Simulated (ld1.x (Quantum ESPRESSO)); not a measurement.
Debugging a pseudopotential input (titanium (Ti), ld1.x (Quantum ESPRESSO) 7.5)

Command:

```bash
ld1.x < Ti.in > Ti.out
```

Input:

```
&input
   title='Ti', zed=22., rel=3, dft='PZ', iswitch=3,
   config='[Ar] 3d2.5 4s1.5 4p0',
   nld=3, rlderiv=2.40, eminld=-6.0, emaxld=5.0, deld=0.02
 /
 &inputp
   pseudotype=2, tm=.true., lloc=2,
   nlcc=.false.,
   file_pseudopw='Ti.UPF', file_wfcaegen='ae.wfc', file_wfcncgen='nc.wfc', file_beta='beta', file_chi='chi'
 /
3
3S  1  0   2.00   0.00  1.75  1.75  0.0
3P  2  1   6.00   0.00  1.30  1.30  0.0
3D  3  2   2.50   0.00  2.20  2.20  0.0
 &test
   configts(1)='3s2 3p6 3d2.5 4s1.5 4p0'
 /
```

Output:

```
Program LD1 v.7.5

 %%%%%%%%%%%%%%%%%%%%%%%%%%%%%%%%%%%%%%%%%%%%%%%%%%%%%%%%%%%%%%%%%%%%%%%%%%%%%%
     Error in routine ld1_readin (1):
     wrong rel
 %%%%%%%%%%%%%%%%%%%%%%%%%%%%%%%%%%%%%%%%%%%%%%%%%%%%%%%%%%%%%%%%%%%%%%%%%%%%%%

     stopping ...
```

Problem. This input was made by a single change from one that runs to its end. What was changed?

Solution. The change: rel changed from 1 to 3. The program refuses the input: "ld1_readin: wrong rel".
